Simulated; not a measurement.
Sg+, configuration [Rn] 5f14 6d3 7s2 (the NIST ground configuration).

Calculated with a radial shooting solver on a logarithmic mesh with Libxc functionals: Dirac Kohn-Sham, LDA (Slater exchange, Perdew-Wang correlation), spin-unpolarised, spherical densities, finite nucleus; open shells are shared between the two j in proportion to 2j + 1; Fermi nuclear charge, rms radius 5.97 fm (estimated from 0.836 A^(1/3) + 0.57 fm).

Energy parts (hartree):
| part | energy |
|---|---|
| total | -40725.7689 |
| kinetic | 54905.6241 |
| electron-nucleus | -109794.0012 |
| Hartree | 14771.4601 |
| exchange-correlation | -608.8520 |

Orbitals (lengths in bohr, moments of r in powers of bohr; r(90%) holds 90 % of the orbital's charge):
| orbital | occ. | eigenvalue (hartree) | <1/r> | <r^4> | r(90%) |
|---|---|---|---|---|---|
| 1s1/2 | 2 | -6063.956 | 162.4 | 8.846e-08 | 0.0206 |
| 2s1/2 | 2 | -1200.205 | 42.67 | 0.00001103 | 0.0718 |
| 2p1/2 | 2 | -1166.346 | 42.96 | 5.931e-06 | 0.0611 |
| 2p3/2 | 4 | -873.7414 | 26.91 | 0.00001510 | 0.0775 |
| 3s1/2 | 2 | -316.4684 | 15.17 | 0.0003939 | 0.175 |
| 3p1/2 | 2 | -300.2064 | 15.16 | 0.0003222 | 0.167 |
| 3p3/2 | 4 | -230.3659 | 10.88 | 0.0006326 | 0.197 |
| 3d3/2 | 4 | -204.7362 | 10.78 | 0.0003854 | 0.175 |
| 3d5/2 | 6 | -191.9928 | 10.07 | 0.0004607 | 0.183 |
| 4s1/2 | 2 | -87.47433 | 6.493 | 0.007515 | 0.363 |
| 4p1/2 | 2 | -79.68832 | 6.404 | 0.007336 | 0.361 |
| 4p3/2 | 4 | -60.23321 | 4.939 | 0.01322 | 0.418 |
| 4d3/2 | 4 | -47.99515 | 4.773 | 0.01281 | 0.417 |
| 4d5/2 | 6 | -44.67808 | 4.519 | 0.01486 | 0.432 |
| 4f5/2 | 6 | -28.55014 | 4.297 | 0.01286 | 0.419 |
| 4f7/2 | 8 | -27.59799 | 4.203 | 0.01378 | 0.426 |
| 5s1/2 | 2 | -21.46889 | 2.984 | 0.1148 | 0.713 |
| 5p1/2 | 2 | -18.10667 | 2.878 | 0.1285 | 0.735 |
| 5p3/2 | 4 | -12.77117 | 2.307 | 0.2346 | 0.854 |
| 5d3/2 | 4 | -7.85723 | 2.094 | 0.3352 | 0.936 |
| 5d5/2 | 6 | -7.08246 | 1.988 | 0.3962 | 0.976 |
| 6s1/2 | 2 | -3.65045 | 1.268 | 2.446 | 1.53 |
| 6p1/2 | 2 | -2.55838 | 1.149 | 3.591 | 1.69 |
| 6p3/2 | 4 | -1.62818 | 0.9037 | 8.102 | 2.07 |
| 5f5/2 | 6 | -1.49229 | 1.542 | 1.377 | 1.32 |
| 5f7/2 | 8 | -1.35585 | 1.498 | 1.567 | 1.36 |
| 7s1/2 | 2 | -0.53064 | 0.4548 | 112.7 | 4.02 |
| 6d3/2 | 1.2 | -0.48232 | 0.6210 | 43.62 | 3.17 |
| 6d5/2 | 1.8 | -0.42295 | 0.5759 | 58.51 | 3.41 |

The highest occupied level is 6d5/2 at -11.509 eV. For comparison, the ionisation energy in NIST's Atomic Spectra Database is 17.1 eV (semi-empirical). In exact Kohn-Sham theory the highest level is minus the ionisation energy, but local and semilocal functionals leave it too shallow, through self-interaction and a potential that decays too fast; potentials with the right tail come closer. The density falls to 0.001 e/bohr^3 at r = 4.45 bohr. Summed over all electrons, <r^2> = 72.29 bohr^2, which gives a Langevin (diamagnetic) susceptibility term of -57.3 x 10^-6 cm^3/mol. The electron density at the nucleus is 2.043e+07 e/bohr^3.

Beside tabulated values, note that spin-unpolarised runs miss the spin-polarisation part of the exchange energy of open shells.

The run behind this needed 0.23 s of wall time on one thread (processor not recorded).
